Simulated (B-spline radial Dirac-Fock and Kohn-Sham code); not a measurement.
**Scattering functions of Pa³⁷⁺**

System: protactinium as Pa³⁷⁺, configuration [Kr] 4d10 4f8.

Method: Dirac-Fock densities. Computed with a radial finite-basis atomic code. f₀ is the Fourier transform of the spherical electron density, S the Waller-Hartree incoherent function, and s = sin θ/λ. The electron scattering factor follows from the Mott-Bethe formula f_e = 0.023934 Å⁻¹·(Z − f₀)/s².

```tsv
s (Å⁻¹)	f₀	S	f_e (Å)
0	54.000	0.000	–
0.05	53.931	0.050	354.884
0.1	53.725	0.201	89.215
0.15	53.383	0.448	40.014
0.2	52.910	0.790	22.791
0.25	52.312	1.220	14.815
0.3	51.594	1.731	10.479
0.35	50.765	2.317	7.861
0.4	49.833	2.970	6.158
0.45	48.808	3.680	4.987
0.5	47.701	4.439	4.145
0.6	45.283	6.068	3.039
0.7	42.669	7.791	2.361
0.8	39.949	9.549	1.909
0.9	37.207	11.296	1.589
1	34.517	13.000	1.352
1.1	31.940	14.641	1.168
1.2	29.523	16.210	1.022
1.4	25.288	19.127	0.802
1.6	21.915	21.779	0.646
1.8	19.348	24.213	0.529
2	17.434	26.457	0.440
2.5	14.374	31.291	0.293
3	12.245	35.050	0.209
3.5	10.311	37.917	0.158
4	8.591	40.151	0.123
5	6.221	43.462	0.081
6	5.054	45.822	0.057
```

f₀ starts at the number of electrons, 54, and has fallen to half at s ≈ 1.32 Å⁻¹. The sum of ⟨r²⟩ over the electrons is 3.752 bohr². For an ion f_e diverges as s goes to zero, because of the net charge.
